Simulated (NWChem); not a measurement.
```tsv
	SMILES	formula	geometry optimised at
A	N#CO[Si@H](N)F	CH3FN2OSi	PBE0/def2-SVP
B	NC[Si@H](F)Cl	CH5ClFNSi	B3LYP/6-31G* (spherical d)
C	C#C[Si@H](C)F	C3H5FSi	PBE0/def2-SVP
D	[Si@@H]1(C)OC=C1	C3H6OSi	PBE0/def2-SVP
```

Problem. Rank by solvation free energy in water, lowest first, as NWChem gives it at PBE/6-31G* with SMD on gas-phase geometries. Flexible species stand in one conformer each, which need not be the lowest.

Solution. A (-4.8 kcal/mol), B (-3.7 kcal/mol), D (-0.3 kcal/mol), C (1.0 kcal/mol)
